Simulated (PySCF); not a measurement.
Work out the structure from these simulated measurements.

Formula: C7H10Cl2Si.

| Property | Result |
| --- | --- |
| 1H NMR | chemical shifts (computed TMS as zero) by class: 6.29 (1 H), 4.38 (3 H), 2.52 (3 H), 2.33 (3 H) ppm [GIAO PBE0/pcSseg-1] |
| Rotational structure | rotational constants A, B, C: 1.198, 0.432, 0.391 GHz [GFN2-xTB] |
| NMR, other nuclei | isotropic shieldings of nuclei other than C and H, by class: 425 (1 Si), 653 (2 Cl) ppm [GIAO PBE0/pcSseg-1] |
| Dipole | 2.98 D [PBE0/pcSseg-1] |
| 13C NMR | chemical shifts (computed TMS as zero) by class: 166.2 (1 C), 118.9 (1 C), 110.7 (1 C), 89.5 (1 C), 87.6 (1 C), 18.8 (1 C), 6.4 (1 C) ppm [GIAO PBE0/pcSseg-1] |

The electronic properties come from PySCF, for the isolated species, density fitting. Levels stand in brackets. Geometry: GFN2-xTB, one conformer, isolated molecule. NMR classes are plain means over equivalent atoms (diastereotopic ones count apart unless rotation or inversion swaps them), as if these changed places fast.

Question: What is the compound? Reason from the data.

Answer: Numbering: `[CH3:1][C:2]#[C:3]/[C:4]([SiH3:5])=[C:6](\[CH3:7])[CH:8]([Cl:9])[Cl:10]`. Its formula, C7H10Cl2Si, gives 3 degrees of unsaturation: 0 rings and 3 π bonds in the structure found. 7 carbons fall into 7 classes; from least to most shielded: fully substituted alkene carbon [C6] (166.2 ppm), fully substituted alkene carbon [C4] (118.9 ppm), alkyne carbon [C2] (110.7 ppm), CHCl2 carbon [C8] (89.5 ppm), alkyne carbon [C3] (87.6 ppm), allylic carbon [C7] (18.8 ppm), propargylic carbon [C1] (6.4 ppm). Hydrogen classes from least to most shielded: 1 H on a CHCl2 carbon, C8 (6.29 ppm), 3 H on an SiH3 silicon, Si5 (4.38 ppm), 3 H on an allylic carbon, C7 (2.52 ppm, a mean of values up to 0.5 ppm apart in this geometry), 3 H on a propargylic carbon, C1 (2.33 ppm). The other shieldings belong to: 425 ppm, SiH3 silicon [Si5]; 653 ppm, alkyl chlorine [Cl9/Cl10]. The optimised geometry has point group C1 and is an asymmetric top. Structure: `CC#C/C([SiH3])=C(\C)C(Cl)Cl`. Computed isomers that give other values at the same levels: `C=CC[Si@H](Cl)C1=C(Cl)CC1` (13C chemical shifts (computed TMS as zero) by class: 157.1 (1 C), 150.9 (1 C), 139.1 (1 C), 123.3 (1 C), 41.3 (1 C), 29.3 (1 C), 29.2 (1 C) ppm); `CC#C[C@@H](Cl)[C@H](Cl)[C@H]1C[SiH2]1` (13C chemical shifts (computed TMS as zero) by class: 95.6 (1 C), 81.5 (1 C), 78.8 (1 C), 60.3 (1 C), 12.8 (1 C), 4.9 (1 C), 0.2 (1 C) ppm); `C#C/C=C(\C(Cl)Cl)[SiH](C)C` (13C chemical shifts (computed TMS as zero) by class: 168.7 (1 C), 121.4 (1 C), 100.0 (1 C), 86.0 (1 C), 81.9 (1 C), -1.3 (2 C) ppm). The assignments are read from this structure; whether some other isomer fits the data as well wasn't checked. NMR values of atoms bound to several Cl lack the spin–orbit term that these neighbours bring.

The values belong to the conformer `[CH3:1][C:2]#[C:3]/[C:4]([SiH3:5])=[C:6](\[CH3:7])[CH:8]([Cl:9])[Cl:10]`: C4–C6–C8–Cl9 -127°.

Run times: 4 timed runs behind this (PBE0/pcSseg-1 NMR shielding; inputs of 20 atoms) took 2.1 to 3 min of wall time each, on one thread of Arm Neoverse N1 or Intel Xeon at 2.5 GHz. The hosts were shared with other jobs.
